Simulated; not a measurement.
Single points on cis-MoCpI(phosphinine)(CO)2 (C12H10IMoO2P).

```yaml
crystal:
  periodic: [false, false, false]
  atoms:
    - {symbol: C, position_ang: [-1.467912, 0.374773, 2.041475]}
    - {symbol: C, position_ang: [-0.062460, 0.343983, 2.344162]}
    - {symbol: C, position_ang: [0.248951, -0.953852, 2.842598]}
    - {symbol: C, position_ang: [-0.945963, -1.743079, 2.844632]}
    - {symbol: C, position_ang: [-2.020288, -0.916562, 2.364654]}
    - {symbol: C, position_ang: [2.169158, 0.760921, -0.989441]}
    - {symbol: C, position_ang: [2.655497, 1.758343, -1.840522]}
    - {symbol: C, position_ang: [1.871047, 2.438502, -2.788871]}
    - {symbol: C, position_ang: [0.500136, 2.183350, -2.961130]}
    - {symbol: C, position_ang: [-0.222610, 1.245730, -2.213344]}
    - {symbol: C, position_ang: [-2.062848, -0.795986, -0.631445]}
    - {symbol: C, position_ang: [-1.182504, -2.976884, -0.026459]}
    - {symbol: I, position_ang: [1.840456, -2.638899, 0.213890]}
    - {symbol: Mo, position_ang: [-0.607551, -1.192813, 0.605716]}
    - {symbol: O, position_ang: [-2.964988, -0.559365, -1.343002]}
    - {symbol: O, position_ang: [-1.598548, -4.016753, -0.348361]}
    - {symbol: P, position_ang: [0.508222, 0.236973, -0.997923]}
    - {symbol: H, position_ang: [-2.027801, 1.245403, 1.679380]}
    - {symbol: H, position_ang: [0.645293, 1.172327, 2.219751]}
    - {symbol: H, position_ang: [1.246924, -1.308585, 3.124931]}
    - {symbol: H, position_ang: [-1.026055, -2.782853, 3.183243]}
    - {symbol: H, position_ang: [-3.076345, -1.203796, 2.298448]}
    - {symbol: H, position_ang: [2.846359, 0.243707, -0.292715]}
    - {symbol: H, position_ang: [3.724247, 2.020331, -1.764699]}
    - {symbol: H, position_ang: [2.350010, 3.200199, -3.422314]}
    - {symbol: H, position_ang: [-0.044149, 2.756344, -3.730365]}
    - {symbol: H, position_ang: [-1.296258, 1.108529, -2.412279]}
basis:
  gaussian: {orbitals: def2-TZVP, fitting: {mean_field: def2-universal-jkfit}, initial_orbitals: start.molden}
hamiltonian: {xc: pbe0, dispersion: d4}
scf: {omitted_lower_state_checks: [starts]}
output: {orbitals: {seedname: orbitals}}
```

The file start.molden holds the orbitals of an earlier run on this structure, at another level or in another basis.

```sh
$ dft run in.yaml --threads 2 --pin off --events-out ev --progress --plain --max-ram 22528MiB --backend cuda --devices 0, --max-vram 18GiB
```

It prints (some lines left out):

```
Functional definition: PBE0
1835 factors; integrals over basis functions are off by at most 1.2e0 eV
mean field evaluation 1: about -35924.8311 eV, gradient 2.2e2 eV
mean field evaluation 2: about -35933.8557 eV, gradient 8.4e0 eV
mean field evaluation 4: about -35934.0388 eV, gradient 2.2e-1 eV
mean field evaluation 8: about -35934.0393 eV, gradient 2.2e-5 eV
mean field -35934.03926313 eV, -1320.5515859533 hartree, gradient 2.2e-5 eV, S^2 0.000000; 0 other end points of the search recorded, 0 dependent functions left out
reference -35934.03931555 eV, -1320.5515878797 hartree; 76, 76 occupied and 545, 545 virtual orbitals, 1835 factors
Total energy: -35935.20824797 eV, -1320.5945453541 hartree
Checks for a lower state left out: starts
```

Hardware: 2 threads of AMD EPYC 7R13 on a shared host and a share (18 GiB) of an NVIDIA H100 80GB HBM3. Wall time 5.5 s, peak host memory 1 GiB.

The first input with `gaussian: {orbitals: def2-TZVP, initial_orbitals: start.molden}`, `correlation: {method: mp2}` and without the key `hamiltonian` (abridged; 9.5 s):

```
Functional definition: HF
mean field -35787.97851384 eV, -1315.1839524207 hartree, gradient 6.7e-6 eV, S^2 0.000000; unrestricted orbitals would lower it
23 core orbitals not correlated: weight in the atoms' cores, before any rotation towards them, 1.000 or more for the frozen orbitals, at most 0.000 for the correlated occupied ones
second order -96.36798038 eV of doubles, -0.00000000 eV of singles
Total energy: -35884.34649422 eV, -1318.7254103791 hartree
Checks for a lower state left out: starts
```

First input, but with `hamiltonian: {xc: pbe, dispersion: d4}`, `output: {forces: true, orbitals: {seedname: orbitals}}` (abridged; 7 s):

```
Functional definition: PBE
mean field -35933.35995396 eV, -1320.5266218020 hartree, gradient 1.9e-5 eV, S^2 0.000000
Total energy: -35934.69387462 eV, -1320.5756424818 hartree
Atom 0 force    -0.052308     0.083084     0.014416 eV/Å
Atom 1 force     0.040838     0.028418     0.018120 eV/Å
Atom 2 force     0.054788    -0.010181     0.022547 eV/Å
Atom 3 force    -0.002470    -0.050247     0.058899 eV/Å
Atom 4 force    -0.098107    -0.014631     0.041091 eV/Å
Atom 5 force    -0.000706     0.018943    -0.027225 eV/Å
Atom 6 force    -0.011895    -0.022009     0.003456 eV/Å
Atom 7 force    -0.031141    -0.026278     0.028822 eV/Å
Atom 8 force     0.009948    -0.023155     0.018085 eV/Å
Atom 9 force     0.027745     0.025490    -0.009982 eV/Å
Atom 10 force    -0.310725     0.105777    -0.274262 eV/Å
Atom 11 force    -0.166182    -0.397533    -0.116212 eV/Å
Atom 12 force    -0.047904     0.030545    -0.000217 eV/Å
Atom 13 force     0.111486     0.013805    -0.183971 eV/Å
Atom 14 force     0.356638    -0.113156     0.296251 eV/Å
Atom 15 force     0.171356     0.425588     0.126309 eV/Å
Atom 16 force     0.094958     0.183730    -0.146968 eV/Å
Atom 17 force     0.179580    -0.285328     0.106054 eV/Å
Atom 18 force    -0.226805    -0.261417     0.031960 eV/Å
Atom 19 force    -0.315495     0.105824    -0.104153 eV/Å
Atom 20 force     0.024271     0.328968    -0.117808 eV/Å
Atom 21 force     0.343808     0.093149     0.012309 eV/Å
Atom 22 force    -0.195708     0.155061    -0.213994 eV/Å
Atom 23 force    -0.292935    -0.066044    -0.025407 eV/Å
Atom 24 force    -0.134228    -0.218594     0.180087 eV/Å
Atom 25 force     0.155470    -0.154128     0.209356 eV/Å
Atom 26 force     0.315723     0.044319     0.052435 eV/Å
Dipole moment:    -0.016872     1.053321     0.406650 e Å
Checks for a lower state left out: starts
```

The first input with `gaussian: {orbitals: def2-SVP, initial_orbitals: start.molden}` (abridged; 5.5 s):

```
Functional definition: PBE0
mean field -35911.83520740 eV, -1319.7356019558 hartree, gradient 2.1e-5 eV, S^2 0.000000
Total energy: -35913.00419522 eV, -1319.7785614658 hartree
Checks for a lower state left out: starts
```

First input, but with `hamiltonian: {xc: r2scan, dispersion: d4}` (abridged; 8 s):

```
Functional definition: r2SCAN
mean field -35951.72668659 eV, -1321.2015867766 hartree, gradient 2.5e-5 eV, S^2 0.000000
Total energy: -35952.09594620 eV, -1321.2151568169 hartree
Checks for a lower state left out: starts
```

Geometry: PBE-D4/def2-SVP.

In the def2 sets I, Mo take a core potential; there is no spin–orbit coupling. Correlated methods freeze 23 core orbitals; core or outer-core shells of I, Mo are correlated, in sets that lack core-valence functions. Single mean-field runs in def2-TZVP are fitted with def2-universal-jkfit. The restricted singlet is unstable towards broken spin symmetry in Hartree–Fock (as tested in another run); at PBE0-D4/def2-TZVP, PBE-D4/def2-TZVP, PBE0-D4/def2-SVP, r2SCAN-D4/def2-TZVP this wasn't settled. At MP2/def2-TZVP the restricted singlet (for correlated methods, its reference) is unstable: a solution with broken spin symmetry lies lower.
